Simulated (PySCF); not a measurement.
Identify the compound

Molecular formula: C₅H₇BO₂. Simulated spectra:

¹H NMR (500 MHz, computed): δ 6.31 (dq, J = 12.4, 8.4 Hz, 1H), 5.57 (dq, J = 12.4, 2.5 Hz, 1H), 3.89 (br s, 2H), 2.13 (dd, J = 8.4, 2.5 Hz, 3H).

¹³C{¹H} NMR (computed): δ 157.2, 116.2, 102.3, 100.9, 19.5.

PySCF calculation with NMR shieldings at PBE0/pcSseg-1/GIAO, PBE0-D3(BJ)/def2-SVP structure and B3LYP/pcJ-1 coupling constants (spin–dipole term only in couplings to heteroatoms); one computed conformer, averaged over atoms made equivalent by symmetry, fast rotation or ring inversion, no solvent, non-relativistic.

Chemical shifts δ = σref − σ; ¹H (31.27 ppm), ¹³C (184.41 ppm) vs TMS, all at this level.

Question: Which candidate is it?
A. CC#CB1OCCO1
B. OB(O)C1=CC=CC1
C. C/C=C\C#CB(O)O
D. C#C/C(C)=C\B(O)O

Answer: C. 

1. 5 carbon signals for 5 carbons: no two carbons are equivalent.
2. Carbon types of the structure: 2 × C, 2 × CH, 1 × CH3, leaving 2 H on heteroatoms.
3. δC 157.2, 116.2: alkene CH; the olefinic region.
4. δC 102.3, 100.9: alkyne carbon; sp carbons lie upfield of alkene carbons because the cylindrical π system leaves one tensor component strongly shielded.
5. δC 19.5: allylic methyl carbon; saturated and bonded to C and H only.
6. δH 6.31, 5.57: hydrogen on an alkene CH; a vinylic proton, deshielded by the sp2 carbon and the C=C anisotropy.
7. δH 2.13: hydrogen on an allylic methyl carbon; allylic position.
8. The protons at 6.31 and 5.57 share a coupling of 12.4 Hz (vicinal, cis across C=C).
9. The protons at 2.13 and 6.31 share a coupling of 8.4 Hz (vicinal).

The others: OB(O)C1=CC=CC1 would give 4 signals for carbon-bound and other non-exchanging H, not 3; CC#CB1OCCO1 would give 4 carbon signals, not 5; C#C/C(C)=C\B(O)O has carbons computed at 148.8, 136.7, 97.4, 85.7, 31.6.

Exchangeable OH/NH protons stand at their gas-phase positions; hydrogen bonding in a real sample shifts them, mostly to higher δ. A carbon bonded to boron is broadened by the quadrupolar boron nucleus and is often missing from a measured spectrum. Splittings below 1 Hz are ignored in the labels, and close J values are merged. Unscaled 3J(H,H) at this level run about 10 % above measured values. Shifts are as computed. Against solution values, carbons near 30 ppm lie about +2 ppm off and those near 130 ppm about +5 ppm. Of 1309 compounds with measured shifts, 239 miss one by over three times the rms of a fit or turn the order of signals round; such compounds aren't used in these exercises.

Wall time of the runs with 15 atoms in the input: PBE0/pcSseg-1 NMR shielding (4 runs), 40 to 58 s each; B3LYP/pcJ-1 indirect spin-spin coupling, 2.3 min. They ran on one thread of Arm Neoverse N1 or Intel Xeon at 2.5 GHz. Each time covers all that its run computed. The hosts were shared with other jobs.
